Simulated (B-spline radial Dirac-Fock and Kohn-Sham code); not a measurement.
# Subshell photoionisation cross sections of Bh⁵⁺ against photon energy

System: Bh⁵⁺, configuration [Rn] 5f14 6d2 (predicted ground configuration).

Method: a relativistic central-field model (Hartree-Slater potential of the initial state, Latter tail, multipole expansion of the photon field, Dirac-Fock thresholds). Computed with an atomic code on a B-spline grid. Values are in kb; a dash marks an energy below the computed threshold.

| hν (eV) | 3s | 5d3/2 | 5f7/2 | 6p1/2 | 6d5/2 |
| --- | --- | --- | --- | --- | --- |
| 100 | – | – | 11600 | – | 147 |
| 114 | – | – | 15800 | – | 91.0 |
| 150 | – | – | 10400 | 422 | 32.2 |
| 318 | – | 196 | 89.8 | 46.6 | 7.21 |
| 613 | – | 92.1 | 331 | 8.15 | 5.40 |
| 791 | – | 88.8 | 275 | 4.79 | 4.38 |
| 1180 | – | 68.0 | 152 | 2.58 | 2.82 |
| 2560 | – | 23.4 | 25.5 | 1.07 | 0.831 |
| 12000 | 4.18 | 0.723 | 0.154 | 0.121 | 0.0217 |
| 22162.9 | 1.57 | 0.121 | 0.0132 | 0.0383 | 0.00339 |
| 22900 | 1.48 | 0.109 | 0.0115 | 0.0359 | 0.00305 |
| 40000 | 0.520 | 0.0183 | 0.00106 | 0.0110 | 0.000476 |
| 80000 | 0.122 | 0.00171 | 4.98e-05 | 0.00217 | 4.06e-05 |
| 99100 | 0.0760 | 0.000810 | 1.93e-05 | 0.00128 | 1.86e-05 |

At 99100 eV the multipoles beyond E1 give 4.7 % of 3s, 48.6 % of 5d3/2, 69.1 % of 5f7/2, 20.1 % of 6p1/2, 52.0 % of 6d5/2.
